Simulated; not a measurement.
Correlation energies from several functionals, in hartree. Species: Co4+ [Ar] 3d5; Mc [Rn] 5f14 6d10 7s2 7p3; Mo [Kr] 4d5 5s1; Li+ [He]. Calculated with a radial shooting solver on a logarithmic mesh with Libxc functionals: non-relativistic Kohn-Sham, exchange-only B88, spin-polarised, spherical densities, point nucleus. Every spin shell is full or empty, so the densities are truly spherical. Functionals are evaluated on that one density, not self-consistently.

| functional | Co4+ | Mc | Mo | Li+ |
|---|---|---|---|---|
| PW92 | -2.0643 | -12.515 | -3.8119 | -0.13414 |
| PZ | -2.0519 | -12.532 | -3.8048 | -0.13352 |
| Wigner | -1.1431 | -6.1762 | -2.0708 | -0.10135 |
| Chachiyo | -2.0250 | -12.392 | -3.7562 | -0.13089 |
| PBE | -1.0425 | -7.6150 | -2.0778 | -0.044089 |
| LYP | -1.0680 | -6.3885 | -1.9973 | -0.047682 |
| PW91 | -1.1423 | -8.1333 | -2.2518 | -0.049944 |
| TPSS | -1.0469 | -7.6069 | -2.0741 | -0.045208 |
| r2SCAN | -1.0406 | -7.6688 | -2.1019 | -0.040210 |
| B95 | -1.2563 | -9.5371 | -2.5012 | -0.049902 |

Cost: 4 timed runs behind this took 0.15 to 0.76 s of wall time each, on one thread (processor not recorded).
